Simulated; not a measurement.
Ar II, configuration [Ne] 3s2 3p4 4p1 (not the ground configuration). Method: scalar-relativistic Kohn-Sham, exchange-only PBE, spin-polarised, spherical densities, finite nucleus; open shells are filled with parallel spins first; Fermi nuclear charge, rms radius 3.4274 fm; computed with a radial shooting solver on a logarithmic mesh with Libxc functionals.

Unscreened Slater integrals over Kohn-Sham orbitals (cm^-1). They are taken over the spin-up orbitals.

| integral | value |
|---|---|
| F0(4p,4p) | 41996 |
| F2(4p,4p) | 22513 |
| F0(4p,3p) | 54243 |
| F2(4p,3p) | 11112 |
| G0(4p,3p) | 2912.1 |
| G2(4p,3p) | 3415.8 |
| F0(4p,3s) | 54739 |
| G1(4p,3s) | 3774.5 |
| F0(4p,2p) | 58655 |
| F2(4p,2p) | 3394.8 |
| G0(4p,2p) | 1259.0 |
| G2(4p,2p) | 1311.2 |
| F0(3p,3p) | 134550 |
| F2(3p,3p) | 67899 |
| F0(3p,3s) | 141060 |
| G1(3p,3s) | 93816 |
| F0(3p,2p) | 183230 |
| F2(3p,2p) | 32934 |
| G0(3p,2p) | 13183 |
| G2(3p,2p) | 13328 |
| F0(3s,3s) | 148600 |
| F0(3s,2p) | 197460 |
| G1(3s,2p) | 15397 |
| F0(2p,2p) | 534430 |
| F2(2p,2p) | 248550 |

Derived for the open shells (J is the average intra-shell exchange parameter used in DFT+U). 3p: J = F2/5 = 13580 cm^-1; in LS coupling 1D lies 6 F2/25 = 16300 cm^-1 above 3P. 4p: J = F2/5 = 4503 cm^-1.

Time and hardware: the run behind this needed 0.17 s on one thread (processor not recorded).
